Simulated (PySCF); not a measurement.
CH₅NSZn, SMILES C[S][Zn][NH2]. Atoms are numbered in the order given.

```xyz
9

Zn    -0.0926    -0.6712     0.0000
N      0.2960    -2.4380     0.0000
H      0.6578    -2.9050     0.8257
H      0.6578    -2.9050    -0.8257
S     -0.6602     1.4166     0.0000
C      0.9942     2.1976     0.0000
H      1.5751     1.9381     0.8971
H      0.8390     3.2862     0.0000
H      1.5751     1.9381    -0.8971
```

Geometry: ωB97X-D3(BJ)/def2-SVP. The structure was generated by enumeration; whether it is a known compound was not checked. The values are those of a single conformer.

All values below come from M06-2X/def2-TZVP run with PySCF.

Atomic charges (e):

```tsv
atom	Löwdin	meta-Löwdin	IAO
Zn1	0.17	1.18	1.33
N2	-0.50	-1.05	-1.20
H3	0.15	0.22	0.25
H4	0.15	0.22	0.25
S5	0.23	-0.56	-0.59
C6	-0.53	-0.39	-0.49
H7	0.11	0.12	0.15
H8	0.11	0.13	0.16
H9	0.11	0.12	0.15
```
